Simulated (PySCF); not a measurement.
2-furoic acid, C5H4O3.
SMILES with atom numbers: `[O:1]=[C:2]([OH:3])[c:4]1[cH:5][cH:6][cH:7][o:8]1`

Cartesian coordinates in Å at the GFN2-xTB level; atoms count from 1:
```xyz
12
C5H4O3 angstrom
O      2.300    1.229   -0.426
C      1.742    0.214   -0.091
O      2.401   -0.898    0.262
C      0.292    0.059   -0.025
C     -0.694    0.976   -0.310
C     -1.915    0.315   -0.082
C     -1.584   -0.949    0.322
O     -0.264   -1.111    0.359
H      3.357   -0.746    0.202
H     -0.539    1.983   -0.637
H     -2.900    0.716   -0.200
H     -2.193   -1.788    0.599
```

Probes without a nucleus sit at each ring's centroid and 1 Å off its mean plane on both sides; NICS is minus the shielding there, NICSzz its component along the normal. Level: GIAO PBE0/pcSseg-1 (PySCF, non-relativistic, gas phase) on the GFN2-xTB geometry, one conformer.

Ring bond lengths (Å), with Mayer bond orders in brackets: C4–C5 1.376 (1.48), C5–C6 1.407 (1.30), C6–C7 1.367 (1.55), C7–O8 1.331 (1.14), O8–C4 1.350 (1.03).

Q: Give the NICS values of each ring in ppm.

A: 
```json
{"ring": "C4–C5–C6–C7–O8", "type": "5-membered ring with O; formal bonds all aromatic", "NICS(0)": "-11.8", "NICS(1), two faces": "-10.6 / -10.6", "NICS(1)zz, two faces": "-26.6 / -26.6", "rms pucker (Å)": "0.00", "centre to ring atoms, mean (Å)": "1.16"}
```

Q: What can be read from them?

A: 
- C4–C5–C6–C7–O8: mean NICS(1)zz -26.6 ppm, shielded, aromatic by this magnetic criterion (flat ring, no four-coordinate atom).

Q: And the bond-length index? HOMA = 1 − mean of α(R − Ropt)² over the ring bonds, with Krygowski's 1993 parameters (CC: Ropt 1.388 Å, α 257.7 Å⁻²; CO: Ropt 1.265 Å, α 157.38 Å⁻²).

A: 
- C4–C5–C6–C7–O8: HOMA 0.58; the largest term is that of O8–C4, α(R − Ropt)² = 1.15.

Q: At the second NICS(1) probe listed for ring C4–C5–C6–C7–O8, 1 Å off the ring, how large is the induced field along the normal in 1 T applied along it?

A: NICSzz × B0 = -26.6 ppm × 1 T = -27 μT, against the applied field.

Hardware: one thread, Arm Neoverse V2, no GPU, shared host. Cost: 17 s. This is the whole shielding run at PBE0/pcSseg-1, SCF included.
